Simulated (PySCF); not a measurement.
Choosing a molecule for a target property.

All species are isolated and taken at one optimised geometry, non-relativistic unless stated. Electronic properties by PySCF.

The conformers computed, where there is a choice (atom-mapped SMILES and torsion angles):
- `[NH2:1][CH2:2][C:3]([SiH3:4])([SiH3:5])[C:6]([F:7])([F:8])[F:9]`: N1–C2–C3–Si4 153°, C2–C3–C6–F7 53°, H–N1–C2–C3 80°, H–N1–C2–C3 -159°
- `[CH3:1][NH:2][SiH2:3][C:4]([F:5])([F:6])[F:7]`: C1–N2–Si3–C4 43°, N2–Si3–C4–F5 166°
- `[CH2:1]=[C:2]([CH3:3])/[CH:4]=[C:5](\[SiH2:6][F:7])[S:8][CH3:9]`: C1–C2–C4–C5 180°, C4–C5–Si6–F7 60°, C4–C5–S8–C9 -4°
- `[SiH3:1][NH:2][CH2:3][SiH2:4][N:5]([SiH3:6])[SiH3:7]`: Si1–N2–C3–Si4 -85°, N2–C3–Si4–N5 -33°, C3–Si4–N5–Si6 101°
- `[SiH3:1][CH2:2][C@@H:3]1[CH2:4][Si@H:5]([CH2:6][Cl:7])[SiH2:8]1`: Si1–C2–C3–C4 -61°, C4–Si5–C6–Cl7 -174°
- `[CH3:1][c:2]1[cH:3][s:4][c:5]([S:6](=[O:7])(=[O:8])[Cl:9])[cH:10]1`: S4–C5–S6–O7 -157°

(1) Wanted: smallest rotational constant below 0.6 GHz (GFN2-xTB) and HOMO energy above -7.5 eV (PBE0/pcSseg-1), at GFN2-xTB geometries. Which candidate meets both?
A. `C=C(C)/C=C(\[SiH2]F)SC`
B. `NCC([SiH3])([SiH3])C(F)(F)F`
C. `CN[SiH2]C(F)(F)F`
D. `[SiH3]NC[SiH2]N([SiH3])[SiH3]`

(2) Wanted: HOMO–LUMO gap below 6 eV (PBE0/pcSseg-1) and dipole moment below 3 D (PBE0/pcSseg-1), at GFN2-xTB geometries. Which candidate meets both?
A. `C(F)(C([SiH3])(CN)[SiH3])(F)F`
B. `[SiH3]NC[SiH2]N([SiH3])[SiH3]`
C. `C=C(C)/C=C(\[SiH2]F)SC`
D. `[SiH3]C[C@@H]1C[Si@H](CCl)[SiH2]1`
E. `CC1=CSC(S(=O)(=O)Cl)=C1`

Answers

(1) A. Computed values:
```csv
species,smallest rotational constant,HOMO energy
C=C(C)/C=C(\[SiH2]F)SC,0.559 GHz,-6.03 eV
[SiH3]NC[SiH2]N([SiH3])[SiH3],0.680 GHz,-6.49 eV
NCC([SiH3])([SiH3])C(F)(F)F,0.930 GHz,-7.67 eV
CN[SiH2]C(F)(F)F,1.324 GHz,-7.23 eV
```

(2) C. Computed values:
```csv
species,HOMO–LUMO gap,dipole moment
C=C(C)/C=C(\[SiH2]F)SC,4.72 eV,2.32 D
CC1=CSC(S(=O)(=O)Cl)=C1,5.64 eV,5.69 D
[SiH3]NC[SiH2]N([SiH3])[SiH3],6.17 eV,0.76 D
[SiH3]C[C@@H]1C[Si@H](CCl)[SiH2]1,6.92 eV,1.65 D
C(F)(C([SiH3])(CN)[SiH3])(F)F,8.13 eV,3.27 D
```

Time and hardware: 6 timed runs behind this (PBE0/pcSseg-1 NMR shielding; inputs of 13 to 21 atoms) took 13 s to 2.4 min of wall time each (median 51 s), on one thread of various Arm Neoverse and Intel Xeon processors (where recorded). Some hosts were shared with other jobs, which can slow a run.
